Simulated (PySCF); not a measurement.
Species: C₂H₁₀GeO₃Si.
Numbering: `[CH3:1][O:2][SiH2:3][O:4][CH2:5][O:6][GeH3:7]` (hydrogens: H8, H9, H10 on C1; H11, H12 on Si3; H13, H14 on C5; H15, H16, H17 on Ge7)

Geometry (PBE0-D3(BJ)/def2-SVP, Å), atoms numbered from 1 in this order:
```xyz
17
C2H10GeO3Si angstrom
C     -3.1668    0.1233    0.4024
O     -2.2708   -0.2579   -0.6062
Si    -0.8324    0.4973   -0.9235
O      0.2150    0.3549    0.3716
C      0.8062   -0.8531    0.7720
O      1.9178   -1.1639    0.0158
Ge     3.1820    0.0928   -0.2168
H     -2.7431   -0.0363    1.4096
H     -3.4554    1.1872    0.3186
H     -4.0795   -0.4847    0.3137
H     -1.0158    1.9654   -1.0826
H     -0.3029   -0.1711   -2.1380
H      0.0944   -1.6941    0.6722
H      1.0625   -0.7302    1.8425
H      2.7461    1.0902   -1.3030
H      4.4060   -0.7115   -0.6717
H      3.4194    0.8012    1.1304
```

The calculation used PySCF 2.14.0, PBE0-D3(BJ)/def2-SVP geometry optimisation, gas phase.

Masses are those of the commonest isotopes; rigid-rotor values at the optimised geometry. The values belong to one conformer with, in the numbering `[CH3:1][O:2][SiH2:3][O:4][CH2:5][O:6][GeH3:7]`, C1–O2–Si3–O4 64°, O2–Si3–O4–C5 69°, Si3–O4–C5–O6 82°, O4–C5–O6–Ge7 50°.

Problem. Give the principal moments of inertia and the rotational constants in MHz.

Solution. Ia = 106.24, Ib = 968.80, Ic = 1012.39 u·Å²; 505379 MHz·u·Å²/I gives A = 4757, B = 521.7, C = 499.2 MHz.

Problem. Classify the top.

Solution. A near-prolate asymmetric top. Ray's parameter κ = (2B − A − C)/(A − C) = -0.989; −1 is the prolate and +1 the oblate limit.

Problem. Is it planar, by Δ = Ic − Ia − Ib?

Solution. Not planar: Δ = Ic − Ia − Ib = -62.66 u·Å². For a rigid frame Δ = −2 Σ m c², so Σ m c² = 31.33 u·Å² lies off the ab plane: 9.39 from hydrogen and 21.93 from heavier atoms. The atom farthest from that plane is 1.52 Å away.

Problem. Give the other two planar moments, Paa and Pbb, and the rms extents of the mass along the axes.

Solution. Paa = Σ m a² = (Ib + Ic − Ia)/2 = 937.47 and Pbb = Σ m b² = (Ia + Ic − Ib)/2 = 74.91 u·Å². With the mass M = 183.96 u, the rms extents √(P/M) along a, b and c are 2.26, 0.64, 0.41 Å.

Problem. Which lines would a microwave search look for?

Solution. The dipole components are |μa| = 0.30 D, |μb| = 0.07 D, |μc| = 1.34 D. The squared components, which scale the intensities, stand as 0.05 : 0.00 : 1.00 (a : b : c). Some lines, for components of 0.1 D or more:

| type | branch | J(Ka,Kc) | MHz | lower level (cm⁻¹) |
| --- | --- | --- | --- | --- |
| a | R | 1(0,1) ← 0(0,0) | 1021 | 0.000 |
| a | R | 2(1,2) ← 1(1,1) | 2019 | 0.175 |
| a | R | 2(0,2) ← 1(0,1) | 2042 | 0.034 |
| a | R | 2(1,1) ← 1(1,0) | 2064 | 0.176 |
| c | Q | 2(1,2) ← 2(0,2) | 4213 | 0.102 |
| c | Q | 1(1,1) ← 1(0,1) | 4235 | 0.034 |
| c | R | 1(1,0) ← 0(0,0) | 5279 | 0.000 |
| c | R | 2(1,1) ← 1(0,1) | 6322 | 0.034 |
| c | Q | 2(2,1) ← 2(1,1) | 12706 | 0.245 |
| c | R | 2(2,0) ← 1(1,0) | 14770 | 0.176 |
| c | R | 2(2,1) ← 1(1,1) | 14792 | 0.175 |

No frequency check. These are rigid-rotor constants of the computed structure; measured ground-state constants (B0) also hold zero-point vibration. A rigid rotor knows nothing of internal rotation, which can split or shift real lines.

On one thread, Arm Neoverse V1 (aarch64), no GPU, shared host with 32 logical CPUs at a one-minute load of 25, this took 13 min and 0.75 GiB of memory at its peak. These figures are those of the optimisation.
